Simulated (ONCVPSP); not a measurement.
## Building the ONCV potential for Au (Z = 79) (PBE, scalar-relativistic).

Input for ONCVPSP 4.0.1:

```
# ATOM AND REFERENCE CONFIGURATION
# atsym  z   nc   nv     iexc    psfile
  Au 79.00   12    2        4      upf
#
#   n    l    f
    1    0    2.00
    2    0    2.00
    2    1    6.00
    3    0    2.00
    3    1    6.00
    3    2   10.00
    4    0    2.00
    4    1    6.00
    4    2   10.00
    4    3   14.00
    5    0    2.00
    5    1    6.00
    5    2   10.00
    6    0    0.50
#
# PSEUDOPOTENTIAL AND OPTIMIZATION
# lmax
    2
#
#   l,   rc,      ep,       ncon, nbas, qcut
    0    2.10    0.00    4    8    2.60
    1    1.85    0.09    4    7    4.90
    2    2.00    0.00    5    9    6.30
#
# LOCAL POTENTIAL
# lloc, lpopt,  rc(5),   dvloc0
    4    4    1.25    0.00
#
# VANDERBILT-KLEINMAN-BYLANDER PROJECTORs
# l, nproj, debl
    0    3    2.20
    1    2    1.10
    2    2    0.60
#
# MODEL CORE CHARGE
# icmod, fcfact, rcfact
    0    0.00    0.00
#
# LOG DERIVATIVE ANALYSIS
# epsh1, epsh2, depsh
   -2.00    5.00    0.02
#
# OUTPUT GRID
# rlmax, drl
    6.00    0.01
#
# TEST CONFIGURATIONS
# ncnf
    4
# nvcnf
#   n    l    f
    2
    5    2   10.00
    6    0    1.00
#
    2
    5    2   10.00
    6    0    0.00
#
    2
    5    2    9.00
    6    0    0.00
#
    2
    5    2    9.00
    6    0    2.00
#
```

Command:

```bash
oncvpsp.x < Au.dat > Au.out
```

Output (shortened: citation, most of the input echo, consistency checks and plot data are left out):

```
[... start of the log left out ...]
         0.00010     0.00272       49.64
         0.00001     0.00027       59.24

Calculating optimized projector #   3

 for l=   0

    Fraction of norm inside rc  0.087562
    Optimizing pswf for qcut=   2.60 a_B^-1,  ecut=   3.38 Ha
    Residual kinetic energy error=  3.92D-01 Ha

    Energy error per electron        Cutoff
         Ha          eV             Ha
         0.01000     0.27211       24.23
         0.00100     0.02721       63.02
         0.00010     0.00272       71.57
         0.00001     0.00027       88.80

   Wellstate for l =  1  n =  6
     eigenvalue =   0.0900
     asymptotic potential =   0.5900
     half-point radius =  3.3673

   Wellstate for l =  1  n =  7
     eigenvalue =   1.1900
     asymptotic potential =   1.6900
     half-point radius =  3.8533

Calculating optimized projector #   1

 for l=   1

    Fraction of norm inside rc  0.109684
    Optimizing pswf for qcut=   4.91 a_B^-1,  ecut=  12.05 Ha

optimize: ERROR ps0norm > uunorm, code will stop
```

The run stopped because the continuity conditions at rc already need more norm inside rc than the all-electron wave has, so norm conservation cannot be met.

The run took about 1.1 s on one core of a shared server CPU.
